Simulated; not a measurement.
Input (wB97M-V/def2-TZVPD):

Input:
```yaml
crystal:
  periodic: [false, false, false]
  atoms:
    - {symbol: F, position_ang: [-0.00000000, -0.00000000, -1.19889826]}
    - {symbol: B, position_ang: [0.00000000, 0.00000000, 0.08714772]}
    - {symbol: O, position_ang: [0.00000000, 0.00000000, 1.29429322]}
basis:
  gaussian:
    orbitals: def2-TZVPD
hamiltonian:
  xc: {name: wB97M-V}
magnetization: {spin_polarized: true, initial_magnetization: 2}
```

Output:

```
WARN dft: RAYON_NUM_THREADS=1 ignored (pool sized by the plan → 1); use --threads N
Functional definition: wB97M-V
integrals: 0.03 GiB planned
546 factors; their error is unknown
integrals: 0.07 GiB planned
165 factors; integrals over basis functions are off by at most 3.2e-5 eV
mean field: 0.51 GiB planned
mean field evaluation 1: about -5433.8500 eV, gradient 2.2e1 eV
mean field evaluation 2: about -5434.4150 eV, gradient 2.2e1 eV
mean field evaluation 4: about -5435.8393 eV, gradient 1.4e0 eV
mean field evaluation 8: about -5435.8663 eV, gradient 8.0e-2 eV
mean field evaluation 16: about -5435.8749 eV, gradient 3.5e-4 eV
mean field -5435.87487254 eV, -199.7647169974 hartree, gradient 4.0e-5 eV, S^2 2.001897; 2 other end points of the search recorded, 0 dependent functions left out
reference -5435.87491260 eV, -199.7647184696 hartree; 12, 10 occupied and 105, 107 virtual orbitals, 546 factors
Total energy: -5435.87491260 eV, -199.7647184696 hartree
```
